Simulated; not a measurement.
Fr+, 86 electrons, occupied as [Rn]. All-electron calculation, Dirac Kohn-Sham, PBE, spin-unpolarised, spherical densities, finite nucleus; Fermi nuclear charge, rms radius 5.6951 fm. Program: a radial shooting solver on a logarithmic mesh with Libxc functionals.

Unscreened Slater integrals over Kohn-Sham orbitals (cm^-1). Large and small components are both included.

integral          value
F0(6p3/2,6p3/2)   85200
F2(6p3/2,6p3/2)   46246
F0(6p3/2,6p1/2)   90275
G2(6p3/2,6p1/2)   46946
F0(6p3/2,6s1/2)   95246
G1(6p3/2,6s1/2)   55900
F0(6p3/2,5d5/2)  105330
F2(6p3/2,5d5/2)   32639
G1(6p3/2,5d5/2)   10139
G3(6p3/2,5d5/2)  9333.0
F0(6p1/2,6p1/2)   96751
F0(6p1/2,6s1/2)  103330
G1(6p1/2,6s1/2)   69762
F0(6p1/2,5d5/2)  117540
G3(6p1/2,5d5/2)   14676
F0(6s1/2,6s1/2)  111860
F0(6s1/2,5d5/2)  132090
G2(6s1/2,5d5/2)   25333
F0(5d5/2,5d5/2)  188310
F2(5d5/2,5d5/2)   99496
F4(5d5/2,5d5/2)   67255

Time and hardware: the calculation behind this needed 0.25 s of wall time on one thread (processor not recorded).
